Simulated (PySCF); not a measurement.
This PySCF input asks for the NMR shieldings of `C=[CH][Ga]([CH3])[O][SiH3]`, C₃H₉GaOSi; the geometry comes from GFN2-xTB.

```python
import basis_set_exchange as bse
import numpy as np
from pyscf import gto, dft
from pyscf.prop import nmr

atoms = """
C     2.722354   -1.434527    0.183412
C     1.407567   -1.453471    0.024404
Ga    0.279081    0.234115    0.013541
C     0.682990    2.228575    0.198306
O    -1.432022   -0.151177   -0.208573
Si   -3.015819   -0.433073   -0.416849
H     3.268464   -0.509675    0.315290
H     3.323396   -2.335520    0.189923
H     0.887871   -2.401355   -0.105827
H     0.312866    2.749225   -0.687296
H     1.748714    2.427365    0.310426
H     0.152731    2.620706    1.068558
H    -3.332518   -1.691973    0.264515
H    -3.756362    0.687542    0.171871
H    -3.253725   -0.528768   -1.860578
"""
names = dict.fromkeys(["C", "Ga", "O", "Si", "H"], "pcSseg-1")
basis = {el: gto.basis.parse(bse.get_basis(n, elements=[el], fmt="nwchem")) for el, n in names.items()}
mol = gto.M(atom=atoms, basis=basis, charge=0, verbose=0)
mf = dft.RKS(mol, xc="PBE0")
mf.grids.level = 2
mf.grids.alignment = dft.numint.BLKSIZE   # the property module wants whole blocks of grid points
mf.conv_tol = 1e-9
mf.kernel()

calc = nmr.RKS(mf)   # GIAO
C = mf.mo_coeff
Co = C[:, mf.mo_occ > 0]
resp = mf.gen_response(singlet=True, hermi=2)
def vind(x):   # induced exchange potential for any number of trial vectors
    d = np.einsum("pi,xij,qj->xpq", C, 2 * x.reshape(-1, C.shape[1], Co.shape[1]), Co, optimize=True)
    return np.einsum("xpq,pi,qj->xij", resp(d - d.transpose(0, 2, 1)), C, Co, optimize=True).ravel()
mo1, _ = nmr.rhf.solve_mo1(calc, with_cphf=vind)
sigma = calc.kernel(mo1)
for i, s in enumerate(sigma):   # ppm
    w = np.linalg.eigvalsh((s + s.T) / 2)
    print("%2d %-2s iso %8.1f  s11 %8.1f  s22 %8.1f  s33 %8.1f" % (i, mol.atom_pure_symbol(i), w.mean(), *w))
```

Task: What does it print?

Result: 
```
 0 C  iso     40.8  s11    -85.6  s22     47.0  s33    160.9
 1 C  iso     32.0  s11    -78.7  s22     17.3  s33    157.4
 2 Ga iso   1376.1  s11   1227.2  s22   1243.8  s33   1657.2
 3 C  iso    190.1  s11    178.2  s22    194.2  s33    197.8
 4 O  iso    260.8  s11    182.9  s22    221.2  s33    378.2
 5 Si iso    392.3  s11    349.8  s22    353.5  s33    473.6
 6 H  iso     25.4  s11     21.8  s22     23.8  s33     30.5
 7 H  iso     24.9  s11     22.0  s22     24.1  s33     28.6
 8 H  iso     24.8  s11     21.8  s22     24.0  s33     28.6
 9 H  iso     31.4  s11     26.5  s22     28.7  s33     38.9
10 H  iso     31.1  s11     25.7  s22     28.7  s33     39.1
11 H  iso     31.3  s11     26.5  s22     28.6  s33     38.9
12 H  iso     26.3  s11     22.7  s22     24.6  s33     31.5
13 H  iso     26.3  s11     22.6  s22     24.9  s33     31.4
14 H  iso     26.3  s11     22.9  s22     24.5  s33     31.6
```

These numbers come from an equivalent density-fitted implementation of the same equations, which agrees with the script to about 0.01 ppm for H and up to a few tenths of a ppm for heavy atoms, so last digits may differ.

Relativistic effects, spin–orbit coupling among them, are left out; they matter for Ga and for the light atoms bonded to it.

Size and cost of the density-fitted run: 178 basis functions, 24 s wall time on 1 thread of an Arm Neoverse V2, shared host; peak memory 0.78 GiB.
